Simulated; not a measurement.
Values are calculated unless marked as measured or tabulated.
Rn, 86 electrons, occupied as [Xe] 4f14 5d9.5 6s2 6p6 6d0.5 (fractional occupations, a model configuration). Code: a radial shooting solver on a logarithmic mesh with Libxc functionals. Model: scalar-relativistic Kohn-Sham, B86b exchange with PBE correlation, spin-unpolarised, spherical densities, point nucleus.

Normalised radial functions P(r) = r R(r), r in bohr:

| r | 5s | 5p |
|---|---|---|
| 0.0008282 | 0.1012 | 0.0028 |
| 0.001416 | 0.1442 | 0.0066 |
| 0.002419 | 0.1960 | 0.0157 |
| 0.004102 | 0.2430 | 0.0363 |
| 0.007011 | 0.2518 | 0.0816 |
| 0.01198 | 0.1567 | 0.1688 |
| 0.02032 | -0.0905 | 0.2927 |
| 0.03473 | -0.3684 | 0.3532 |
| 0.05888 | -0.2095 | 0.0980 |
| 0.1006 | 0.4651 | -0.4346 |
| 0.172 | 0.1327 | -0.1639 |
| 0.2916 | -0.7951 | 0.7178 |
| 0.4985 | 0.6668 | -0.3357 |
| 0.8452 | 1.2612 | -1.2731 |
| 1.445 | 0.2636 | -0.4338 |
| 2.469 | 0.0068 | -0.0247 |
| 4.186 | 0.0000 | -0.0001 |
| 7.155 | 0.0000 | 0.0000 |
| 12.23 | 0.0000 | 0.0000 |
| 20.73 | 0.0000 | 0.0000 |
| 35.44 | 0.0000 | 0.0000 |

5s: eigenvalue -207.93 eV, 4 radial nodes at r = 0.0173, 0.0703, 0.182, 0.417 bohr, <r> = 0.768 bohr, 90 % of the charge inside 1.09 bohr. 5p: eigenvalue -133.83 eV, 3 radial nodes at r = 0.0652, 0.187, 0.450 bohr, <r> = 0.868 bohr, 90 % of the charge inside 1.24 bohr.

Time and hardware: the run behind this took 0.32 s of wall time on one thread (processor not recorded).
